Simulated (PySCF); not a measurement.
Be(Cl)(OMe) (CH3BeClO), SMILES [Be]([Cl])[O]C. Atoms are numbered in the order given.

```xyz
7

Be     0.0000     0.0000     0.1657
Cl     0.0000     0.0000     1.9849
O      0.0000     0.0000    -1.2216
C      0.0000     0.0000    -2.6063
H     -0.8938    -0.5160    -2.9984
H      0.0000     1.0321    -2.9984
H      0.8938    -0.5160    -2.9984
```
Charge 0, spin multiplicity 1.

Geometry: ωB97X-D3(BJ)/def2-SVP. The values are those of a single conformer.

These are CAM-B3LYP/def2-TZVPD (PySCF) values and carry that method's errors.

Mulliken values depend strongly on the basis, most of all with diffuse functions as here. ESP charges are fitted to the potential on shells at 1.4 to 2.0 van der Waals radii. Atomic charges (e):

| atom | Mulliken | IAO | ESP fit | meta-Löwdin |
|---|---|---|---|---|
| Be1 | -0.26 | 1.58 | ___ | 1.42 |
| Cl2 | -0.19 | -0.75 | -0.28 | -0.68 |
| O3 | 0.14 | -1.08 | ___ | -0.98 |
| C4 | -0.33 | -0.17 | ___ | -0.09 |
| H5 | 0.21 | 0.13 | 0.17 | 0.11 |
| H6 | 0.21 | 0.13 | 0.17 | 0.11 |
| H7 | 0.21 | 0.13 | 0.17 | 0.11 |

**Question.** What belongs in the gaps? (The exact figures need the calculation; the answer reports its results.)

**Answer.** 
- Be1, ESP fit: 0.42
- O3, ESP fit: -0.14
- C4, ESP fit: -0.49
